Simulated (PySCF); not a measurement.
NICS in isomers of C10H11N.

Definitions: NICS(0) = −σiso at the ring centroid; NICS(1) = −σiso and NICS(1)zz = −σzz at ±1 Å along the ring normal z. Level: GIAO PBE0/pcSseg-1 (PySCF, non-relativistic, gas phase) on the GFN2-xTB geometries, one conformer each. Atom numbers follow the mapped SMILES.

Question: Order these rings by mean NICS(1)zz, lowest (most negative) first (ppm).
A. ring C6–C7–C8–C9–C10–N11 in `[CH2:1]=[C:2]([CH3:3])/[CH:4]=[CH:5]\[c:6]1[cH:7][cH:8][cH:9][cH:10][n:11]1`
B. ring N7–C8–C9–C10–C11 in `[CH:1]#[C:2]/[C:3]([CH3:4])=[CH:5]/[CH2:6][n:7]1[cH:8][cH:9][cH:10][cH:11]1`
C. ring N5–C6–C7–C8–C9 in `[CH2:1]=[C:2]=[C:3]([CH3:4])[n:5]1[cH:6][cH:7][cH:8][c:9]1[CH:10]=[CH2:11]`

Answer: B (-29.7), A (-27.6), C (-25.7).

| SMILES | ring | NICS(0) | NICS(1) | NICS(1)zz | HOMA | rms pucker (Å) | ring atoms with four or more neighbours |
| --- | --- | --- | --- | --- | --- | --- | --- |
| C#C/C(C)=C/Cn1cccc1 | 5-membered ring with N; formal bonds all aromatic | -13.7 | -10.8 | -29.7 | 0.92 | 0.00 | 0 |
| C=C(C)/C=C\c1ccccn1 | 6-membered ring with N; formal bonds all aromatic | -6.8 | -10.6 | -27.6 | 0.99 | 0.01 | 0 |
| C=C=C(C)n1cccc1C=C | 5-membered ring with N; formal bonds all aromatic | -11.9 | -10.0 | -25.7 | 0.92 | 0.00 | 0 |

NICS(0) gives another order. The isotropic NICS(1) gives the same order. HOMA uses Krygowski's 1993 parameters. NICS(1) and NICS(1)zz are means over the two faces.

Time and hardware: 3 timed runs behind this (PBE0/pcSseg-1 NMR shielding; inputs of 22 atoms) took 53 to 65 s of wall time each, on one thread of Arm Neoverse V1 or Arm Neoverse V2 (where recorded). Some hosts were shared with other jobs, which can slow a run.
